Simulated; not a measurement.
The numbers below are computed, except where a source is named.
Q: All-electron atom: the uranium ion U54+ in [Kr] 4d2 (the NIST ground configuration). Level of theory: scalar-relativistic Kohn-Sham, BLYP, spin-polarised, spherical densities, finite nucleus; open shells are filled with parallel spins first (spin-orbit coupling, left out, can overturn this in heavy ions); Fermi nuclear charge, rms radius 5.8571 fm (a radial shooting solver on a logarithmic mesh with Libxc functionals). Some entries of the table are withheld. Estimate them.

| orbital | occ. | eigenvalue (eV) | <r^2> (bohr^2) | <r> (bohr) |
|---|---|---|---|---|
| 1s up | 1 | -118858.3 | 0.0002620 | 0.01366 |
| 1s down | 1 | -118858.3 | 0.0002620 | 0.01366 |
| 2s up | 1 | -24602.26 | 0.003906 | 0.05729 |
| 2s down | 1 | -24599.09 | 0.003906 | 0.05729 |
| 2p up | 3 | -20950.43 | 0.003488 | 0.05334 |
| 2p down | 3 | -20947.71 | 0.003487 | 0.05334 |
| 3s up | 1 | -8291.661 | 0.02445 | 0.1462 |
| 3s down | 1 | -8289.978 | 0.02444 | 0.1462 |
| 3p up | 3 | -7269.062 | 0.02596 | 0.1497 |
| 3p down | 3 | -7267.178 | 0.02594 | 0.1496 |
| 3d up | 5 | -6407.632 | 0.02137 | 0.1356 |
| 3d down | 5 | -6404.880 | 0.02136 | 0.1355 |
| 4s up | 1 | -3881.699 | 0.09687 | 0.2934 |
| 4s down | 1 | -3873.144 | 0.09688 | 0.2934 |
| 4p up | 3 | -3505.434 | 0.1067 | 0.3070 |
| 4p down | 3 | -3496.971 | 0.1068 | 0.3071 |
| 4d up | 2 | (1) | (2) | (3) |
| 4d down | 0 | (4) | (5) | (6) |

A: 
(1) 4d up eigenvalue (eV): -3163.194
(2) 4d up <r^2> (bohr^2): 0.1059
(3) 4d up <r> (bohr): 0.3043
(4) 4d down eigenvalue (eV): -3154.726
(5) 4d down <r^2> (bohr^2): 0.1060
(6) 4d down <r> (bohr): 0.3043

The calculation behind this took 0.2 s of wall time on one thread (processor not recorded).
